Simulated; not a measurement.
The numbers below are computed, except where a source is named.
The carbon ion C3+, configuration [He] 2p1 (not the ground configuration).

Code: a radial shooting solver on a logarithmic mesh with Libxc functionals. Model: Dirac Kohn-Sham, LDA (Slater exchange, Perdew-Wang correlation), spin-unpolarised, spherical densities, finite nucleus; open shells fill j = l - 1/2 first; Fermi nuclear charge, rms radius 2.4702 fm.

Energy parts (eV):
| part | energy |
|---|---|
| total | -927.790 |
| kinetic | 924.586 |
| electron-nucleus | -2011.734 |
| Hartree | 256.211 |
| exchange-correlation | -96.853 |

Orbitals (lengths in bohr, moments of r in powers of bohr; <r^-3> diverges for s and p1/2; r(90%) holds 90 % of the orbital's charge):
| orbital | occ. | eigenvalue (eV) | <r^-3> | r(90%) | <r^4> | <r^2> | small-component weight |
|---|---|---|---|---|---|---|---|
| 1s1/2 | 2 | -327.6262 | - | 0.486 | 0.02589 | 0.09933 | 4.22e-04 |
| 2p1/2 | 1 | -47.2647 | - | 1.96 | 6.059 | 1.769 | 5.95e-05 |
| 2p3/2 | 0 | -47.2458 | 3.477 | 1.96 | 6.068 | 1.770 | 5.95e-05 |

The highest occupied level is 2p1/2 at -47.265 eV. The density falls to 0.001 e/bohr^3 at r = 2.46 bohr. Summed over all electrons, <r^2> = 1.967 bohr^2, which gives a Langevin (diamagnetic) susceptibility term of -1.56 x 10^-6 cm^3/mol.

Run time: the calculation behind this took 0.03 s of wall time on one thread (processor not recorded).
